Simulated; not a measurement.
A made-up structure of C2H3SSi (charge -1), closed shell:

```
7
angstrom
C -1.0305 1.1768 -0.1567
Si 1.6709 -0.8857 0.0722
C 0.0726 -0.1331 -0.0762
S 0.1524 -2.1366 -0.5790
H -2.0313 1.0608 -0.5563
H -0.7611 2.1585 0.2177
H 2.0023 -1.3452 1.3743
```

It is relaxed with PBE-D4/def2-SVPD and then PBE0-D4/def2-TZVPD. Atoms count as bonded within 1.22 times the sum of their covalent radii (H–H: 0.88 Å). The end point is not checked to be a true minimum.

Task: Does its bonding change? (A judgement: the text doesn't fix the answer.)

Result: By the calculation: No: no bond forms or breaks.

Where it ends: The first stage lowers the energy by 3.34 eV in 10 steps. It ends as C₂H₃SSi ([CH2][C]1[SiH][S]1), total charge -1:
```
atom    x (Å)    y (Å)    z (Å)
  C1  -0.8489   0.9050  -0.1202
 Si2   1.7884  -0.7420  -0.0265
  C3   0.0284  -0.0966  -0.1824
  S4  -0.1535  -1.7697  -0.6748
  H5  -1.8974   0.7853  -0.3902
  H6  -0.5331   1.8917   0.2113
  H7   1.6914  -1.0781   1.4790
```

Labels in which every atom is bracketed show which atoms are joined, not bond orders.

For scale, one of the runs: PBE0-D4/def2-TZVPD relaxation, 190 basis functions, launched by `dft run in.yaml --threads 2 --pin off --events-out ev --progress --plain --max-ram 4352MiB`. The run took about 30 s on 2 CPU threads of an Intel Xeon 6975P-C (shared host).
